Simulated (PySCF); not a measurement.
ZnBr2(OMe2)2, C₄H₁₂Br₂O₂Zn (singlet state).
Geometry (PBE0-D3(BJ)/def2-SVP, Å), atoms numbered from 1 in this order:
```
atom  x, y, z in Å
Zn1    1.2151    0.0281    0.7009
Br2    0.9466    0.1204    3.0014
Br3    2.9051   -0.0180   -0.8838
O4    -0.1239    1.4507   -0.0994
C5     0.4077    2.6191   -0.6939
C6    -1.3330    1.6506    0.6034
H7     1.3445    2.3289   -1.1879
H8     0.6132    3.3885    0.0700
H9    -0.3006    3.0206   -1.4372
H10   -1.1873    2.3402    1.4512
H11   -2.1022    2.0506   -0.0780
H12   -1.6489    0.6743    0.9906
O13   -0.1195   -1.4974    0.0920
C14   -0.2592   -2.6491    0.9006
C15   -0.2072   -1.7496   -1.2964
H16   -0.1598   -2.3235    1.9444
H17    0.5250   -3.3894    0.6663
H18   -1.2505   -3.1052    0.7408
H19    0.6072   -2.4147   -1.6281
H20   -1.1833   -2.2040   -1.5350
H21   -0.1066   -0.7861   -1.8101
```

Method: TDDFT CAM-B3LYP/def2-SVPD, vertical, gas phase, core orbitals frozen in the response (PySCF 2.14.0, density-fitted response routines). Note that the optimisation stopped short of convergence; the values belong to its last geometry. Relativistic effects, spin–orbit coupling among them, are left out although an element past zinc is present.

Kohn–Sham orbitals with the atoms that hold most of them (Löwdin shares over 4%, at most four atoms; ? is withheld):

| orbital | ε (eV) | atoms |
| --- | --- | --- |
| LUMO+2 | 1.32 | C14 11%, C5 11%, Br2 9%, Br3 9% |
| LUMO+1 | 1.19 | Br2 14%, Br3 13%, Zn1 11%, O13 8% |
| LUMO | 0.59 | ? |
| HOMO | -8.59 | ? |
| HOMO-1 | -8.67 | Br3 48%, Br2 44% |
| HOMO-2 | -8.81 | Br2 46%, Br3 43%, Zn1 4% |
| HOMO-3 | -8.90 | Br2 47%, Br3 42%, Zn1 4% |

(1) Which atoms hold the LUMO, and with what shares?

(2) Which atoms hold the HOMO, and with what shares?

(3) How does S1 compare with the orbital gap of 9.18 eV?

## Answers

(1) Zn1 (bonded to 2 Br and 2 O) 18%; Br2 (bonded to Zn) 13%; Br3 (bonded to Zn) 12%; C6 (bonded to O and 3 H) 7%. By element: bromine 25%, zinc 18%, carbon 7% or more.

(2) Br3 (bonded to Zn) 49%; Br2 (bonded to Zn) 46%.

(3) S1 is at 6.29 eV (f = 0.051), 2.89 eV below the gap, made of HOMO→LUMO (68%), HOMO→LUMO+1 (21%). Without the coupling terms of the response equations the lowest excitation would equal the gap.

For S1 the Löwdin share of zinc is at most 4% in HOMO and 18% in LUMO.

Next come S2 at 6.33 eV (f 0.0005), HOMO-1→LUMO (67%), HOMO-1→LUMO+1 (23%); S3 at 6.49 eV (f 0.103), HOMO-2→LUMO (65%), HOMO-2→LUMO+1 (22%); S4 at 6.59 eV (f 0.133), HOMO-3→LUMO (65%), HOMO-3→LUMO+1 (21%); S5 at 7.40 eV (f 0.207), HOMO-4→LUMO (56%), HOMO-4→LUMO+1 (15%).

Orbitals of the list HOMO-3 to LUMO+2 that lie within 0.01 eV of each other are written together with a slash and their weights summed (≥ marks a lower bound); for degenerate orbitals outside that list single weights are arbitrary.

Löwdin shares depend on the basis, the more so with diffuse functions.

The run took 2.7 min wall, 5.8 min CPU (grids of density and orbitals included) on 2 threads of an Intel Xeon 6975P-C, shared host with 192 logical CPUs at a one-minute load of 110, and the process peaked at 2.9 GiB of memory.
